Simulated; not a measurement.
**Nudged elastic band run: B$_{9}$N$_{10}$**

Input file:

```yaml
crystal:
  lattice:
    - [7.53, 0.0, 0.0]
    - [-3.765, 6.521171, 0.0]
    - [0.0, 0.0, 12.0]
  atoms:
    - { symbol: B, position: [0.00743122, -0.00052843, 0.08412609] }
    - { symbol: "N", position: [0.2267319, 0.11580465, 0.08377834] }
    - { symbol: B, position: [0.0091236, 0.34702685, 0.11297882] }
    - { symbol: "N", position: [0.2304854, 0.45179979, 0.0848157] }
    - { symbol: B, position: [0.00443941, 0.67024651, 0.0781445] }
    - { symbol: "N", position: [0.22716095, 0.78318483, 0.07982746] }
    - { symbol: B, position: [0.33767264, 0.00420743, 0.08151844] }
    - { symbol: "N", position: [0.56020327, 0.11582231, 0.08375198] }
    - { symbol: B, position: [0.33823919, 0.34016731, 0.08171911] }
    - { symbol: "N", position: [0.5602789, 0.44948495, 0.07547138] }
    - { symbol: B, position: [0.33701179, 0.67028527, 0.07812078] }
    - { symbol: "N", position: [0.55958626, 0.78203532, 0.07347415] }
    - { symbol: B, position: [0.66320056, -0.00049781, 0.08413593] }
    - { symbol: "N", position: [0.8896009, 0.10801624, 0.0991322] }
    - { symbol: B, position: [0.67301523, 0.34017511, 0.08172463] }
    - { symbol: "N", position: [0.89241386, 0.45174607, 0.0848527] }
    - { symbol: B, position: [0.67088874, 0.67064261, 0.07416917] }
    - { symbol: "N", position: [0.8935875, 0.78197974, 0.07349908] }
    - { symbol: "N", position: [-0.05964813, 0.20929816, 0.21475893], spin: 0.49 }
magnetization:
  spin_polarized: true
basis:
  ecutwfc: 420.0
kpoints:
  mp_grid: { grid: [2, 2, 1] }
hamiltonian:
  xc: pbe
scf:
  occupations: { method: gaussian, width: 0.05 }
  lower_state_search: "off"
neb:
  images: 3
  f_tol: 0.05
  initial_path: idpp
  max_iterations: 66
  spring: 2.0
  final_atoms:
    - { symbol: B, position: [0.00422208, 0.00397596, 0.07416917] }
    - { symbol: "N", position: [0.22692084, 0.11531309, 0.07349908] }
    - { symbol: B, position: [-0.0034661, 0.33283554, 0.08413593] }
    - { symbol: "N", position: [0.22293424, 0.44134959, 0.0991322] }
    - { symbol: B, position: [0.00634857, 0.67350846, 0.08172463] }
    - { symbol: "N", position: [0.2257472, 0.78507942, 0.0848527] }
    - { symbol: B, position: [0.33777275, 0.00357986, 0.0781445] }
    - { symbol: "N", position: [0.56049429, 0.11651818, 0.07982746] }
    - { symbol: B, position: [0.34076456, 0.33280492, 0.08412609] }
    - { symbol: "N", position: [0.56006524, 0.449138, 0.08377834] }
    - { symbol: B, position: [0.34245694, 0.6803602, 0.11297882] }
    - { symbol: "N", position: [0.56381874, 0.78513314, 0.0848157] }
    - { symbol: B, position: [0.67034513, 0.00361862, 0.07812078] }
    - { symbol: "N", position: [0.8929196, 0.11536867, 0.07347415] }
    - { symbol: B, position: [0.67100598, 0.33754078, 0.08151844] }
    - { symbol: "N", position: [0.89353661, 0.44915566, 0.08375198] }
    - { symbol: B, position: [0.67157253, 0.67350066, 0.08171911] }
    - { symbol: "N", position: [0.89361224, 0.7828183, 0.07547138] }
    - { symbol: "N", position: [0.27368521, 0.54263151, 0.21475893] }
  order_check: true
```

Launched with:

```bash
$ dft run input.yaml --threads 2 --pin off --max-ram 5120MiB --backend cpu --events-out ev --progress --plain --runs-dir out
```

Output, in part (warnings, iteration lines):

```
NEB end point (image 0): max|allowed force component| = 2.494e-2 eV/Å (the criterion of neb.relax_end_points is 1.000e-2)
NEB end point (image 4): max|allowed force component| = 2.494e-2 eV/Å (the criterion of neb.relax_end_points is 1.000e-2)
WARN: NEB: the barrier is in doubt: a check of the path was left unfinished. Check it with more images (neb.images), a lower neb.f_tol or relaxed end points, with more memory where climbing_image_order says no_room, or from a path moved off its symmetry (neb.initial_path) where it says another_state
NEB iter   1: max|band force component| = 2.708e0 eV/Å  barrier→ = 1.8211 eV  barrier← = 1.8211 eV  Δτ_max = 0.1836 Å  (82 SCF iters)
NEB iter   2: max|band force component| = 2.410e0 eV/Å  barrier→ = 1.2666 eV  barrier← = 1.2666 eV  Δτ_max = 0.2000 Å  (41 SCF iters)
NEB iter   3: max|band force component| = 2.320e0 eV/Å  barrier→ = 1.1894 eV  barrier← = 1.1894 eV  Δτ_max = 0.2000 Å  (39 SCF iters)
NEB iter   4: max|band force component| = 3.464e0 eV/Å  barrier→ = 1.1030 eV  barrier← = 1.1030 eV  Δτ_max = 0.1016 Å  (34 SCF iters)
NEB iter   5: max|band force component| = 9.357e-1 eV/Å  barrier→ = 0.9969 eV  barrier← = 0.9969 eV  Δτ_max = 0.1090 Å  (35 SCF iters)
NEB iter   6: max|band force component| = 5.533e-1 eV/Å  barrier→ = 1.0169 eV  barrier← = 1.0169 eV  Δτ_max = 0.0754 Å  (33 SCF iters)
NEB iter   7: max|band force component| = 2.231e0 eV/Å  barrier→ = 1.1170 eV  barrier← = 1.1170 eV  CI = image 1  Δτ_max = 0.1959 Å  (32 SCF iters)
NEB iter   8: max|band force component| = 2.110e0 eV/Å  barrier→ = 1.6446 eV  barrier← = 1.6446 eV  CI = image 1  Δτ_max = 0.1974 Å  (39 SCF iters)
NEB iter   9: max|band force component| = 1.990e0 eV/Å  barrier→ = 1.0832 eV  barrier← = 1.0832 eV  CI = image 1  Δτ_max = 0.1000 Å  (36 SCF iters)
NEB iter  10: max|band force component| = 1.544e0 eV/Å  barrier→ = 1.2730 eV  barrier← = 1.2730 eV  CI = image 1  Δτ_max = 0.2000 Å  (36 SCF iters)
NEB iter  11: max|band force component| = 4.131e0 eV/Å  barrier→ = 1.2742 eV  barrier← = 1.2742 eV  CI = image 1  Δτ_max = 0.1000 Å  (42 SCF iters)
NEB iter  12: max|band force component| = 5.185e-1 eV/Å  barrier→ = 1.3555 eV  barrier← = 1.3555 eV  CI = image 1  Δτ_max = 0.0778 Å  (41 SCF iters)
NEB iter  13: max|band force component| = 2.377e-1 eV/Å  barrier→ = 1.3395 eV  barrier← = 1.3395 eV  CI = image 1  Δτ_max = 0.0259 Å  (37 SCF iters)
NEB iter  14: max|band force component| = 2.091e-1 eV/Å  barrier→ = 1.3376 eV  barrier← = 1.3376 eV  CI = image 1  Δτ_max = 0.0721 Å  (31 SCF iters)
NEB iter  15: max|band force component| = 2.321e-1 eV/Å  barrier→ = 1.3370 eV  barrier← = 1.3370 eV  CI = image 1  Δτ_max = 0.0291 Å  (31 SCF iters)
NEB iter  16: max|band force component| = 1.070e-1 eV/Å  barrier→ = 1.3369 eV  barrier← = 1.3369 eV  CI = image 1  Δτ_max = 0.0140 Å  (27 SCF iters)
NEB iter  17: max|band force component| = 3.122e-2 eV/Å  barrier→ = 1.3369 eV  barrier← = 1.3369 eV  CI = image 1  CI's point: of a kind that is not told: a solve is, or may be, on another electronic state  Δτ_max = 0.0000 Å  (208 SCF iters)
```

It converged. The profile has 2 maxima (images 1, 3) with wells between them (image 2): this band takes more than one step, which may be the mechanism or a detour left from its start path. Neighbouring images differ by up to 1.3 eV, so the band resolves the path poorly. By the program's own check the climbing image is of a kind that is not told: a solve is, or may be, on another electronic state. Limits of this set-up: slab without dipole correction.

Final band (atoms are numbered from 1 in the order of the input):

```json
{"image": "0", "path coordinate (Å)": "0.00", "energy (eV)": "0.00", "B3–N19 (Å)": "1.52", "N14–N19 (Å)": "1.54", "N4–N19 (Å)": "2.56"}
{"image": "1", "path coordinate (Å)": "0.76", "energy (eV)": "1.34", "B3–N19 (Å)": "1.49", "N14–N19 (Å)": "2.11", "N4–N19 (Å)": "2.11"}
{"image": "2", "path coordinate (Å)": "1.65", "energy (eV)": "0.02", "B3–N19 (Å)": "1.53", "N14–N19 (Å)": "2.60", "N4–N19 (Å)": "1.54"}
{"image": "3", "path coordinate (Å)": "2.54", "energy (eV)": "0.29", "B3–N19 (Å)": "1.79", "N14–N19 (Å)": "2.82", "N4–N19 (Å)": "1.55"}
{"image": "4", "path coordinate (Å)": "3.42", "energy (eV)": "0.00", "B3–N19 (Å)": "2.45", "N14–N19 (Å)": "3.50", "N4–N19 (Å)": "1.54"}
```

Run time: 19 min on 2 threads of Arm Neoverse V1, with other jobs on the host, peak memory 1.8 GiB.
